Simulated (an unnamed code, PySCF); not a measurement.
C$_{4}$H$_{7}$O (SMILES [CH2]C(=O)CC), doublet, at a GFN2-xTB geometry, with bond 11-5 at 1.8 times its length. Base run: CASSCF(3,4)/STO-3G (PySCF).

PySCF was given this input:
```python
from pyscf import gto, scf, mcscf
import numpy

mol = gto.Mole()
mol.atom = '''
    C     1.445386   -0.755453    0.151101
    C     0.549281    0.307144   -0.127071
    O     0.804459    1.187279   -0.948243
    C    -0.750906    0.308098    0.660632
    C    -1.675882   -0.778572    0.114161
    H     1.233834   -1.485451    0.911183
    H     2.411195   -0.771205   -0.323265
    H    -0.545941    0.125374    1.716825
    H    -1.221095    1.286079    0.554880
    H    -2.607377   -0.794276    0.675301
    H    -2.085267   -0.433608   -1.768574
    H    -1.210242   -1.759134    0.189889
'''
mol.basis = 'sto-3g'
mol.charge = 0
mol.spin = 1
mol.verbose = 4
mol.build()

mf = scf.ROHF(mol)
mf.kernel()
mc = mcscf.CASSCF(mf, 4, 3)
mc.fix_spin_(ss=0.75)
mc.kernel()
occ = numpy.linalg.eigvalsh(mc.fcisolver.make_rdm1(mc.ci, mc.ncas, mc.nelecas))[::-1]
ss = mc.fcisolver.spin_square(mc.ci, mc.ncas, mc.nelecas)[0]
print('natural occupations', occ.round(4), ' <S^2>', round(ss, 4))
```

Programs used: unnamed code, PySCF; a row that names a program was run with it.

Variants of this job, named by their change:

| change | ΔE vs base (kcal/mol) | natural occupations | <S^2> of the state | outcome |
|---|---|---|---|---|
| base | 0.000 | 1.72 1.00 0.28 0.00 | 0.75 | converged |
| code = unnamed; correction = SC-NEVPT2, all electrons | -152.9 | - | - | converged |
| fix_spin_ = off | 0.000 | 1.72 1.00 0.28 0.00 | 0.75 | converged |
| solver = newton | 0.000 | 1.72 1.00 0.28 0.00 | 0.75 | converged |
| active space = 7 electrons, 9 orbitals | … | … | 0.75 | converged |
| code = unnamed | 0.013 | - | - | converged |
| active space = 7 electrons, 5 orbitals | - | - | - | not converged |
| correction = SC-NEVPT2 | -152.9 | 1.72 1.00 0.28 0.00 | 0.75 | converged |
| conv_tol = 1e-5 | 0.023 | 1.72 1.00 0.28 0.00 | 0.75 | converged |
| orbitals = fixed (CASCI) | … | … | 0.75 | converged |
| active space = 9 electrons, 8 orbitals | … | … | 0.75 | converged |

Task: Complete the blanks.

Result: 
- active space = 7 electrons, 9 orbitals, ΔE vs base (kcal/mol): -57.91
- active space = 7 electrons, 9 orbitals, natural occupations: 1.98 1.89 1.72 1.00 0.28 0.11 0.02 0.00 0.00
- orbitals = fixed (CASCI), ΔE vs base (kcal/mol): 14.06
- orbitals = fixed (CASCI), natural occupations: 1.78 1.00 0.22 0.00
- active space = 9 electrons, 8 orbitals, ΔE vs base (kcal/mol): -59.22
- active space = 9 electrons, 8 orbitals, natural occupations: 2.00 1.98 1.89 1.72 1.00 0.28 0.11 0.02

Active orbitals are taken around the Fermi level unless the row says otherwise; CASSCF can end in different local minima, and two programs can end on different orbitals. State-averaged rows give the lowest state.

Open shells are given as the SCF converged; they aren't shown to be the lowest states, and a large step between rows can be another state.

The unnamed code warned in this series: the state or the total is in doubt.
